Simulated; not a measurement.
Values are calculated unless marked as measured or tabulated.
Lv, configuration [Rn] 5f14 6d10 7s2 7p4 (a chosen configuration; the ground configuration is not known). Code: a radial shooting solver on a logarithmic mesh with Libxc functionals. Model: Dirac Kohn-Sham, PBE, spin-unpolarised, spherical densities, point nucleus; open shells fill j = l - 1/2 first.

Unscreened Slater integrals over Kohn-Sham orbitals (hartree). Large and small components are both included.

F0(7p3/2,7p3/2): 0.26140
F2(7p3/2,7p3/2): 0.13817
F0(7p3/2,7p1/2): 0.30281
G2(7p3/2,7p1/2): 0.12423
F0(7p3/2,7s1/2): 0.31631
G1(7p3/2,7s1/2): 0.11560
F0(7p3/2,6d5/2): 0.32887
F2(7p3/2,6d5/2): 0.099201
G1(7p3/2,6d5/2): 0.037137
G3(7p3/2,6d5/2): 0.030642
F0(7p1/2,7p1/2): 0.38200
F0(7p1/2,7s1/2): 0.41448
G1(7p1/2,7s1/2): 0.27491
F0(7p1/2,6d5/2): 0.45015
G3(7p1/2,6d5/2): 0.10343
F0(7s1/2,7s1/2): 0.45887
F0(7s1/2,6d5/2): 0.51379
G2(7s1/2,6d5/2): 0.18478
F0(6d5/2,6d5/2): 0.61758
F2(6d5/2,6d5/2): 0.33099
F4(6d5/2,6d5/2): 0.22378

The calculation behind this took 0.35 s on one thread (processor not recorded).
